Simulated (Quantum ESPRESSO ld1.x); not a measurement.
Input (ld1.x (Quantum ESPRESSO 7.5)):

```
 &input
    zed=95.0,
    iswitch=1,
    rel=2,
    dft='PZ',
    config='[Hg] 5f2 6p2',
    rel_dist='energy',
    verbosity='high',
    lsmall=.true.,
    prefix='ld1',
    max_out_wfc=37,
    file_charge='ld1.rho',
 /
```

It prints, in part:

```
     Program LD1 v.7.5 starts

     --------------------------- All-electron run ----------------------------

     dirac relativistic calculation

     atomic number is 95.00
     dft =PZ   lsd =0 sic =0 latt =0  beta=0.20 tr2=1.0E-14
     Exchange-correlation= PZ
                           (   1   1   0   0   0   0   0)
     mesh =2145 r(mesh) =  99.29777 a.u. xmin = -8.00 dx = 0.00800
     1 Ry =  13.60569312 eV, c = 137.03599908

     n l j   nl                  e(Ry)          e(Ha)          e(eV)
     Spin orbit split results
     1 0 0.5 1S 1( 2.00)   -9218.441725739   -4609.220862870-125423.2891926
     2 0 0.5 2S 1( 2.00)   -1753.477111352    -876.738555676 -23857.2714753
     2 1 0.5 2P 1( 2.00)   -1692.833514863    -846.416757432 -23032.1733115
     2 1 1.5 2P 1( 4.00)   -1362.514883067    -681.257441533 -18537.9593745
     3 0 0.5 3S 1( 2.00)    -456.913543311    -228.456771655  -6216.6254540
     3 1 0.5 3P 1( 2.00)    -429.394387013    -214.697193507  -5842.2082584
     3 1 1.5 3P 1( 4.00)    -352.636713003    -176.318356501  -4797.8669010
     4 0 0.5 4S 1( 2.00)    -128.122681610     -64.061340805  -1743.1978881
     4 1 0.5 4P 1( 2.00)    -115.630384572     -57.815192286  -1573.2315282
     4 1 1.5 4P 1( 4.00)     -95.247588484     -47.623794242  -1295.9094596
     3 2 1.5 3D 1( 4.00)    -309.675818704    -154.837909352  -4213.3541569
     3 2 2.5 3D 1( 6.00)    -294.394634388    -147.197317194  -4005.4430525
     5 0 0.5 5S 1( 2.00)     -38.685316910     -19.342658455   -526.3405502
     5 1 0.5 5P 1( 2.00)     -33.680477550     -16.840238775   -458.2462418
     5 1 1.5 5P 1( 4.00)     -28.531333798     -14.265666899   -388.1885721
     4 2 1.5 4D 1( 4.00)     -75.547604735     -37.773802368  -1027.8775262
     4 2 2.5 4D 1( 6.00)     -71.839747886     -35.919873943   -977.4295638
     6 0 0.5 6S 1( 2.00)     -15.033129309      -7.516564654   -204.5361441
     5 2 1.5 5D 1( 4.00)     -21.149082555     -10.574541278   -287.7479271
     5 2 2.5 5D 1( 6.00)     -20.351378906     -10.175689453   -276.8946160
     4 3 2.5 4F 1( 6.00)     -45.898463068     -22.949231534   -624.4804033
     4 3 3.5 4F 1( 8.00)     -44.903310072     -22.451655036   -610.9406570
     5 3 2.5 5F 1( 2.00)     -12.080355857      -6.040177928   -164.3616146
     5 3 3.5 5F 1( 0.00)     -11.940992251      -5.970496125   -162.4654761
     6 1 0.5 6P 1( 2.00)     -13.258975948      -6.629487974   -180.3975579
     6 1 1.5 6P 1( 0.00)     -11.940892201      -5.970446100   -162.4641149
     Averaged results
     1 0     1S 1( 2.00)   -9218.441725739   -4609.220862870-125423.2891926
     2 0     2S 1( 2.00)   -1753.477111352    -876.738555676 -23857.2714753
     2 1     2P 1( 6.00)   -1472.621093666    -736.310546833 -20036.0306869
     3 0     3S 1( 2.00)    -456.913543311    -228.456771655  -6216.6254540
     3 1     3P 1( 6.00)    -378.222604340    -189.111302170  -5145.9806868
     4 0     4S 1( 2.00)    -128.122681610     -64.061340805  -1743.1978881
     4 1     4P 1( 6.00)    -102.041853847     -51.020926923  -1388.3501491
     3 2     3D 1(10.00)    -300.507108114    -150.253554057  -4088.6074943
     5 0     5S 1( 2.00)     -38.685316910     -19.342658455   -526.3405502
     5 1     5P 1( 6.00)     -30.247715049     -15.123857524   -411.5411286
     4 2     4D 1(10.00)     -73.322890626     -36.661445313   -997.6087487
     6 0     6S 1( 2.00)     -15.033129309      -7.516564654   -204.5361441
     5 2     5D 1(10.00)     -20.670460366     -10.335230183   -281.2359404
     4 3     4F 1(14.00)     -45.329804213     -22.664902107   -616.7434054
     5 3     5F 1( 2.00)     -12.000719510      -6.000359755   -163.2781069
     6 1     6P 1( 2.00)     -12.380253450      -6.190126725   -168.4419292

     final scf error:  5.4E-15 reached in  30 iterations

     Etot =  -60951.639441 Ry,  -30475.819720 Ha, -829289.301576 eV

     Ekin =   76240.554104 Ry,   38120.277052 Ha, 1037305.582662 eV
     Encl = -157739.970521 Ry,  -78869.985260 Ha,-2146161.632138 eV
     Eh   =   21520.773341 Ry,   10760.386671 Ha,  292805.037850 eV
     Exc  =    -972.996365 Ry,    -486.498182 Ha,  -13238.289950 eV

     normalization and overlap integrals

     s(1S/1S) =  1.000000  <r> =   0.0130  <r2> =    0.0002  r(max) =   0.0076
     LC norm =  0.86234021 + SC norm =  0.13765979 =  1.00000000
     s(2S/2S) =  1.000000  <r> =   0.0537  <r2> =    0.0035  r(max) =   0.0459
     LC norm =  0.96736096 + SC norm =  0.03263904 =  1.00000000
     s(2P/2P) =  1.000000  <r> =   0.0433  <r2> =    0.0024  r(max) =   0.0333
     LC norm =  0.96723600 + SC norm =  0.03276400 =  1.00000000
     s(2P/2P) =  1.000000  <r> =   0.0540  <r2> =    0.0036  r(max) =   0.0420
     LC norm =  0.97268972 + SC norm =  0.02731028 =  1.00000000
     s(3S/3S) =  1.000000  <r> =   0.1402  <r2> =    0.0226  r(max) =   0.1308
     LC norm =  0.98875018 + SC norm =  0.01124982 =  1.00000000
     s(3P/3P) =  1.000000  <r> =   0.1314  <r2> =    0.0203  r(max) =   0.1208
     LC norm =  0.98879479 + SC norm =  0.01120521 =  1.00000000
     s(3P/3P) =  1.000000  <r> =   0.1506  <r2> =    0.0264  r(max) =   0.1395
     LC norm =  0.99040566 + SC norm =  0.00959434 =  1.00000000
     s(4S/4S) =  1.000000  <r> =   0.3037  <r2> =    0.1043  r(max) =   0.2912
     LC norm =  0.99585888 + SC norm =  0.00414112 =  1.00000000
     s(4P/4P) =  1.000000  <r> =   0.3014  <r2> =    0.1036  r(max) =   0.2865
     LC norm =  0.99596155 + SC norm =  0.00403845 =  1.00000000
     s(4P/4P) =  1.000000  <r> =   0.3388  <r2> =    0.1304  r(max) =   0.3205
     LC norm =  0.99658730 + SC norm =  0.00341270 =  1.00000000
     s(3D/3D) =  1.000000  <r> =   0.1296  <r2> =    0.0197  r(max) =   0.1071
     LC norm =  0.99050664 + SC norm =  0.00949336 =  1.00000000
     s(3D/3D) =  1.000000  <r> =   0.1351  <r2> =    0.0213  r(max) =   0.1115
     LC norm =  0.99089997 + SC norm =  0.00910003 =  1.00000000
     s(5S/5S) =  1.000000  <r> =   0.6227  <r2> =    0.4334  r(max) =   0.5982
     LC norm =  0.99860265 + SC norm =  0.00139735 =  1.00000000
     s(5P/5P) =  1.000000  <r> =   0.6440  <r2> =    0.4655  r(max) =   0.6127
     LC norm =  0.99869870 + SC norm =  0.00130130 =  1.00000000
     s(5P/5P) =  1.000000  <r> =   0.7200  <r2> =    0.5810  r(max) =   0.6799
     LC norm =  0.99891397 + SC norm =  0.00108603 =  1.00000000
     s(4D/4D) =  1.000000  <r> =   0.3340  <r2> =    0.1286  r(max) =   0.3079
     LC norm =  0.99679523 + SC norm =  0.00320477 =  1.00000000
     s(4D/4D) =  1.000000  <r> =   0.3450  <r2> =    0.1369  r(max) =   0.3179
     LC norm =  0.99694309 + SC norm =  0.00305691 =  1.00000000
     s(6S/6S) =  1.000000  <r> =   1.2413  <r2> =    1.7069  r(max) =   1.1998
     LC norm =  0.99955541 + SC norm =  0.00044459 =  1.00000000
     s(5D/5D) =  1.000000  <r> =   0.7868  <r2> =    0.6997  r(max) =   0.7248
     LC norm =  0.99909928 + SC norm =  0.00090072 =  1.00000000
     s(5D/5D) =  1.000000  <r> =   0.8109  <r2> =    0.7428  r(max) =   0.7484
     LC norm =  0.99914443 + SC norm =  0.00085557 =  1.00000000
     s(4F/4F) =  1.000000  <r> =   0.3308  <r2> =    0.1277  r(max) =   0.2688
     LC norm =  0.99728081 + SC norm =  0.00271919 =  1.00000000
     s(4F/4F) =  1.000000  <r> =   0.3361  <r2> =    0.1317  r(max) =   0.2731
     LC norm =  0.99734113 + SC norm =  0.00265887 =  1.00000000
     s(5F/5F) =  1.000000  <r> =   1.0048  <r2> =    1.1584  r(max) =   0.8782
     LC norm =  0.99944939 + SC norm =  0.00055061 =  1.00000000
     s(5F/5F) =  1.000000  <r> =   1.0181  <r2> =    1.1885  r(max) =   0.8924
     LC norm =  0.99946223 + SC norm =  0.00053777 =  1.00000000
     s(6P/6P) =  1.000000  <r> =   1.3202  <r2> =    1.9335  r(max) =   1.2689
     LC norm =  0.99960152 + SC norm =  0.00039848 =  1.00000000
     s(6P/6P) =  1.000000  <r> =   1.4499  <r2> =    2.3295  r(max) =   1.3967
     LC norm =  0.99965519 + SC norm =  0.00034481 =  1.00000000

     LC charge = 83.18875041 + SC charge =  0.81124959 = 84.00000000

     ------------------------ End of All-electron run ------------------------
```

Run on one thread of a shared host, so times are rough (Intel(R) Xeon(R) Processor @ 2.60GHz): 0.76 s of CPU time, 0.85 s wall, 30 iterations on 2145 mesh points.
